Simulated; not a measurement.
**Nudged elastic band run: C2H9GeN**

Input:

```yaml
crystal:
  periodic: [false, false, false]
  atoms:
    - { symbol: C, position_ang: [-0.971789, 1.710652, -0.610301] }
    - { symbol: "N", position_ang: [-0.728442, 0.310385, -0.319129] }
    - { symbol: C, position_ang: [0.586651, 0.02969, 0.225617] }
    - { symbol: Ge, position_ang: [0.845015, -1.92129, 0.411692] }
    - { symbol: H, position_ang: [-0.292962, 2.049595, -1.411904] }
    - { symbol: H, position_ang: [-0.81907, 2.392746, 0.257189] }
    - { symbol: H, position_ang: [-2.003164, 1.846577, -0.973429] }
    - { symbol: H, position_ang: [-1.451122, -0.047301, 0.303805] }
    - { symbol: H, position_ang: [1.355617, 0.389584, -0.480823] }
    - { symbol: H, position_ang: [0.80383, 0.532962, 1.196287] }
    - { symbol: H, position_ang: [0.91604, -2.591535, -0.975041] }
    - { symbol: H, position_ang: [-0.357745, -2.508357, 1.188944] }
    - { symbol: H, position_ang: [2.13764, -2.228408, 1.201893] }
basis:
  gaussian: { orbitals: def2-SVP }
hamiltonian:
  xc: b3lyp
  dispersion: d4
neb:
  order_check: false
  images: 5
  f_tol: 0.03
  max_iterations: 52
  final_atoms:
    - { symbol: C, position_ang: [-0.93812306, 1.7112242, -0.65806012] }
    - { symbol: "N", position_ang: [-0.67392021, 0.30338187, -0.42945407] }
    - { symbol: C, position_ang: [0.52609175, 0.03569647, 0.34088635] }
    - { symbol: Ge, position_ang: [0.86656481, -1.90977791, 0.42170697] }
    - { symbol: H, position_ang: [-1.88593723, 1.83311617, -1.20610317] }
    - { symbol: H, position_ang: [-0.1384424, 2.14503386, -1.28236978] }
    - { symbol: H, position_ang: [-0.99617645, 2.32375625, 0.27033354] }
    - { symbol: H, position_ang: [-1.48062872, -0.1372475, 0.01046733] }
    - { symbol: H, position_ang: [1.39259264, 0.49047621, -0.17104093] }
    - { symbol: H, position_ang: [0.52077726, 0.46244404, 1.37036277] }
    - { symbol: H, position_ang: [1.24659424, -2.45004386, -0.97076868] }
    - { symbol: H, position_ang: [-0.42187423, -2.62126879, 0.89728962] }
    - { symbol: H, position_ang: [2.00298061, -2.221491, 1.42155017] }
  initial_path:
    images:
      - { positions_ang: [[-0.971789, 1.710652, -0.610301], [-0.728442, 0.310385, -0.319129], [0.586651, 0.02969, 0.225617], [0.845015, -1.92129, 0.411692], [-0.292962, 2.049595, -1.411904], [-0.81907, 2.392746, 0.257189], [-2.003164, 1.846577, -0.973429], [-1.451122, -0.047301, 0.303805], [1.355617, 0.389584, -0.480823], [0.80383, 0.532962, 1.196287], [0.91604, -2.591535, -0.975041], [-0.357745, -2.508357, 1.188944], [2.13764, -2.228408, 1.201893]] }
      - { positions_ang: [[-0.93330528, 1.69049908, -0.63303078], [-0.71740919, 0.29172399, -0.3844786], [0.55200081, 0.02749152, 0.23913671], [0.86745635, -1.90722281, 0.41941668], [-0.51013194, 2.02576695, -1.5209754], [-0.5732825, 2.35530246, 0.12290448], [-1.94948253, 1.89105955, -0.71804095], [-1.45839562, -0.06363644, 0.21003118], [1.36849229, 0.42575784, -0.37396646], [0.6669476, 0.50184892, 1.24191805], [0.94759651, -2.55744921, -0.97488626], [-0.35648353, -2.52671631, 1.17227742], [2.11649603, -2.18912555, 1.21449391]] }
      - { positions_ang: [[-0.89482157, 1.67034615, -0.65576056], [-0.70637638, 0.27306297, -0.4498282], [0.51735063, 0.02529305, 0.25265642], [0.88989769, -1.89315561, 0.42714137], [-0.72730188, 2.0019389, -1.63004679], [-0.327495, 2.31785893, -0.01138003], [-1.89580107, 1.93554209, -0.46265289], [-1.46566924, -0.07997188, 0.11625736], [1.38136759, 0.46193169, -0.26710993], [0.5300652, 0.47073584, 1.28754911], [0.97915303, -2.52336342, -0.97473153], [-0.35522206, -2.54507562, 1.15561084], [2.09535205, -2.14984309, 1.22709483]] }
      - { positions_ang: [[-0.85633785, 1.65019323, -0.67849034], [-0.69534357, 0.25440196, -0.5151778], [0.48270044, 0.02309457, 0.26617613], [0.91233904, -1.87908842, 0.43486605], [-0.94447182, 1.97811084, -1.73911819], [-0.0817075, 2.28041539, -0.14566455], [-1.8421196, 1.98002464, -0.20726484], [-1.47294286, -0.09630732, 0.02248354], [1.39424288, 0.49810553, -0.16025339], [0.3931828, 0.43962277, 1.33318016], [1.01070954, -2.48927762, -0.97457679], [-0.35396059, -2.56343493, 1.13894426], [2.07420808, -2.11056064, 1.23969574]] }
      - { positions_ang: [[-0.88359959, 1.67053689, -0.67168027], [-0.68820245, 0.27072859, -0.48660322], [0.49716421, 0.0272952, 0.29107954], [0.89708096, -1.88931825, 0.43047969], [-1.25829363, 1.92977929, -1.56144652], [-0.10061913, 2.23528821, -0.52456629], [-1.56013855, 2.09460184, -0.04806538], [-1.47550481, -0.10995405, 0.01847814], [1.3936928, 0.49556242, -0.16384923], [0.43571428, 0.44722986, 1.34557437], [1.08933778, -2.4761997, -0.97330742], [-0.37659847, -2.58271288, 1.05839271], [2.05046559, -2.14753742, 1.30031388]] }
      - { positions_ang: [[-0.91086132, 1.69088054, -0.66487019], [-0.68106133, 0.28705523, -0.45802864], [0.51162798, 0.03149583, 0.31598294], [0.88182289, -1.89954808, 0.42609333], [-1.57211543, 1.88144773, -1.38377484], [-0.11953077, 2.19016104, -0.90346803], [-1.2781575, 2.20917905, 0.11113408], [-1.47806677, -0.12360077, 0.01447273], [1.39314272, 0.49301932, -0.16744508], [0.47824577, 0.45483695, 1.35796857], [1.16796601, -2.46312178, -0.97203805], [-0.39923635, -2.60199084, 0.97784117], [2.0267231, -2.18451421, 1.36093202]] }
      - { positions_ang: [[-0.93812306, 1.7112242, -0.65806012], [-0.67392021, 0.30338187, -0.42945407], [0.52609175, 0.03569647, 0.34088635], [0.86656481, -1.90977791, 0.42170697], [-1.88593723, 1.83311617, -1.20610317], [-0.1384424, 2.14503386, -1.28236978], [-0.99617645, 2.32375625, 0.27033354], [-1.48062872, -0.1372475, 0.01046733], [1.39259264, 0.49047621, -0.17104093], [0.52077726, 0.46244404, 1.37036277], [1.24659424, -2.45004386, -0.97076868], [-0.42187423, -2.62126879, 0.89728962], [2.00298061, -2.221491, 1.42155017]] }
```

Run as:

```bash
$ dft run input.yaml --threads 2 --pin off --max-ram 3072MiB --backend cpu --events-out ev --progress --plain --runs-dir out
```

Output, in part (warnings, iteration lines, the closing report on the highest movable image, with atoms numbered from 0):

```
NEB end point (image 0): max|allowed force component| = 1.399e-2 eV/Å (the criterion of neb.relax_end_points is 1.000e-2)
NEB end point (image 6): max|allowed force component| = 8.912e-3 eV/Å (the criterion of neb.relax_end_points is 1.000e-2)
NEB iter   1: max|band force component| = 5.928e0 eV/Å  barrier→ = 1.1015 eV  barrier← = 1.1015 eV  Δτ_max = 0.1746 Å  (173 SCF iters)
NEB iter   2: max|band force component| = 1.230e0 eV/Å  barrier→ = 0.1882 eV  barrier← = 0.1883 eV  Δτ_max = 0.0626 Å  (131 SCF iters)
NEB iter   3: max|band force component| = 3.627e-1 eV/Å  barrier→ = 0.1460 eV  barrier← = 0.1460 eV  CI = image 3  Δτ_max = 0.0564 Å  (123 SCF iters)
NEB iter   4: max|band force component| = 7.885e-2 eV/Å  barrier→ = 0.1426 eV  barrier← = 0.1426 eV  CI = image 3  Δτ_max = 0.0527 Å  (121 SCF iters)
NEB iter   5: max|band force component| = 9.313e-2 eV/Å  barrier→ = 0.1410 eV  barrier← = 0.1411 eV  CI = image 3  Δτ_max = 0.0213 Å  (122 SCF iters)
NEB iter   6: max|band force component| = 5.648e-2 eV/Å  barrier→ = 0.1405 eV  barrier← = 0.1405 eV  CI = image 3  Δτ_max = 0.0260 Å  (117 SCF iters)
NEB iter   7: max|band force component| = 2.587e-2 eV/Å  barrier→ = 0.1403 eV  barrier← = 0.1403 eV  CI = image 3  Δτ_max = 0.0000 Å  (241 SCF iters)
Total energy: -60220.22712177 eV, -2213.0525279892 hartree
Atom 0 at    -0.950234     1.715664    -0.682363 Å, force    -0.010086     0.001097     0.012975 eV/Å
Atom 1 at    -0.662887     0.315629    -0.386900 Å, force    -0.006863     0.010762    -0.023137 eV/Å
Atom 2 at     0.553150     0.037294     0.349855 Å, force     0.013725     0.001568     0.025757 eV/Å
Atom 3 at     0.855202    -1.915242     0.424933 Å, force    -0.009163     0.002228    -0.010693 eV/Å
Atom 4 at    -1.062864     1.896922    -1.767349 Å, force     0.001236    -0.000052    -0.002962 eV/Å
Atom 5 at    -0.136654     2.370001    -0.325469 Å, force     0.000375     0.000603    -0.001330 eV/Å
Atom 6 at    -1.877103     2.067807    -0.193544 Å, force     0.007690    -0.000251    -0.004969 eV/Å
Atom 7 at    -1.462174    -0.133359     0.050702 Å, force    -0.000204    -0.005024     0.010351 eV/Å
Atom 8 at     1.416894     0.465213    -0.187928 Å, force    -0.003754    -0.002689    -0.003083 eV/Å
Atom 9 at     0.590394     0.460068     1.380852 Å, force    -0.001862    -0.001812    -0.009556 eV/Å
Atom 10 at     1.160249    -2.466241    -0.981698 Å, force     0.001728    -0.003842     0.000452 eV/Å
Atom 11 at    -0.428312    -2.594830     0.957619 Å, force     0.000497    -0.002747    -0.001655 eV/Å
Atom 12 at     2.024838    -2.253626     1.376090 Å, force     0.006681     0.000159     0.007849 eV/Å
Dipole moment:    -0.093195     0.228612     0.131606 e Å
```

The run converged. A vibrational analysis at the climbing image gives one clearly imaginary mode, 255i cm⁻¹: a first-order saddle point.

Final band (atoms are numbered from 1 in the order of the input):

```tsv
image	path coordinate (Å)	energy (eV)	dihedral H7–C1–N2–C3 (°)
0	0.00	0.000	-177
1	0.58	0.024	-162
2	1.17	0.097	-140
3	1.75	0.140	-116
4	2.35	0.096	-92
5	2.95	0.023	-69
6	3.55	0.000	-56
```

Run time: 2.7 min on 2 threads of Intel(R) Xeon(R) Platinum 8259CL CPU @ 2.50GHz (Skylake/Cascade Lake) (shared host), peak memory 0.33 GiB.
